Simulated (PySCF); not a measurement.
# The 24-electron isoelectronic series, spin-free X2C

All values are computed (PySCF 2.14, energy differences of UHF-based or UKS calculations, no spin-orbit coupling). Each ion has its own even-tempered basis scaled to its charge (17s13p7d4f3g for the first); frozen: [Ne]. Ionisation energies in eV.

```
  ion  configuration      UHF  MP2 (outer shells)      LDA      PBE     PBE0   r2SCAN  NIST (with spin-orbit, Breit and QED)
 U⁶⁸⁺  [Ar] 3d6 (5D)   8148.1              8149.4   8149.1   8151.4   8151.1   8151.9                          8090 ± 50 (t)
Np⁶⁹⁺  [Ar] 3d6 (5D)   8376.4              8377.7   8377.3   8379.7   8379.5   8380.3                          8310 ± 50 (t)
Pu⁷⁰⁺  [Ar] 3d6 (5D)   8608.0              8609.3   8608.9   8611.3   8611.0   8611.9                          8540 ± 60 (t)
Am⁷¹⁺  [Ar] 3d6 (5D)   8842.8              8844.1   8843.6   8846.1   8845.9   8846.7                          8770 ± 60 (t)
Cm⁷²⁺  [Ar] 3d6 (5D)   9080.9              9082.2   9081.7   9084.2   9083.9   9084.8                          9000 ± 70 (t)
Bk⁷³⁺  [Ar] 3d6 (5D)   9322.2              9323.5   9323.0   9325.6   9325.3   9326.1                          9240 ± 90 (t)
Cf⁷⁴⁺  [Ar] 3d6 (5D)   9566.9              9568.2   9567.6   9570.2   9570.0   9570.8                          9480 ± 90 (t)
Es⁷⁵⁺  [Ar] 3d6 (5D)   9814.7              9816.1   9815.4   9818.1   9817.9   9818.7                         9720 ± 100 (t)
Fm⁷⁶⁺  [Ar] 3d6 (5D)  10065.9             10067.2  10066.5  10069.3  10069.0  10069.9                         9970 ± 110 (t)
Md⁷⁷⁺  [Ar] 3d6 (5D)  10320.4             10321.8  10321.0  10323.8  10323.6  10324.4                        10220 ± 120 (t)
```

Each ion has its own basis, so a series isn't perfectly smooth.

NIST values marked (s) are semi-empirical, (t) theoretical. Open shells are high-spin determinants of the terms that Hund's rules give; for the heavier ions, far from LS coupling, these are not the ground levels.

Spin-orbit coupling of the open shells is absent from the calculated values and included in NIST's; it grows fast with Z.
